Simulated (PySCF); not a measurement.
From one molecule to another.

First species: CH₁₁FSi₄.
SMILES: `[SiH2]([SiH2][SiH2][SiH3])CF`

Second species: C₃H₁₀FNSi₂.
SMILES: `F[SiH2]N(CC=C)[SiH3]`

Levels: CAM-B3LYP/def2-SVPD for dipole moment, HOMO energy, LUMO energy, HOMO–LUMO gap, static isotropic polarisability and electronic spatial extent ⟨r²⟩ about the centre of nuclear charge; TDDFT CAM-B3LYP/def2-SVPD for lowest singlet excitation; TDA CAM-B3LYP/def2-SVPD for lowest triplet excitation (Tamm–Dancoff); GFN2-xTB for rotational constant A and rotational constant C. Geometries: GFN2-xTB. Each species is one conformer at its optimised geometry, gas phase, non-relativistic unless stated; the electronic structure was computed with PySCF and density fitting.

The conformers computed, where there is a choice (atom-mapped SMILES and torsion angles):
- `[F:1][CH2:2][SiH2:3][SiH2:4][SiH2:5][SiH3:6]`: F1–C2–Si3–Si4 -45°, C2–Si3–Si4–Si5 45°, Si3–Si4–Si5–Si6 47°
- `[CH2:1]=[CH:2][CH2:3][N:4]([SiH3:5])[SiH2:6][F:7]`: C1–C2–C3–N4 -122°, C2–C3–N4–Si5 -83°, C3–N4–Si6–F7 176°

| property | column X | column Y |
| --- | --- | --- |
| dipole moment | 1.37 D | 2.13 D |
| HOMO energy | -9.42 eV | -8.52 eV |
| LUMO energy | 0.43 eV | 0.80 eV |
| HOMO–LUMO gap | 9.85 eV | 9.32 eV |
| lowest singlet excitation | 6.78 eV | 6.06 eV |
| lowest triplet excitation (Tamm–Dancoff) | 5.93 eV | 4.50 eV |
| static isotropic polarisability | 130.3 au | 92.6 au |
| electronic spatial extent ⟨r²⟩ about the centre of nuclear charge | 1743 bohr² | 1334 bohr² |
| rotational constant A | 1.711 GHz | 2.258 GHz |
| rotational constant C | 0.721 GHz | 0.889 GHz |

Which column belongs to which species?

Column X is the first species and column Y the second. The first has 17 atoms and 82 electrons, the second 17 and 72.

How does each property change from the first species to the second?

dipole moment +0.76 D; HOMO energy +0.90 eV; LUMO energy +0.37 eV; HOMO–LUMO gap -0.53 eV; lowest singlet excitation -0.72 eV; lowest triplet excitation (Tamm–Dancoff) -1.43 eV; static isotropic polarisability -37.7 au; electronic spatial extent ⟨r²⟩ about the centre of nuclear charge -409 bohr²; rotational constant A +0.547 GHz; rotational constant C +0.168 GHz.

On the first: No computed singlet falls in the visible range (750 to 380 nm, 1.65 to 3.26 eV); S1 lies 3.52 eV above its blue end. The principal polarisabilities are 112.9, 128.8 and 149.4 au; their mean is the isotropic value. GFN2-xTB frequencies show an imaginary mode (39i cm⁻¹), so this geometry is no minimum at that level.

On the second: The dipole matches unit charges of opposite sign 0.44 Å apart (1 e·Å = 4.8032 D). The polarisability is 13.73 Å³ as a volume (1 au = 0.148185 Å³), or 1.29 au for each of the 72 electrons.

Time and hardware: of two timed runs behind this (TDDFT CAM-B3LYP/def2-SVPD; inputs of 17 atoms), the shorter took 62 s of wall time and the longer 1.8 min, on one thread of Arm Neoverse N1 or Arm Neoverse V2. The hosts were shared with other jobs.
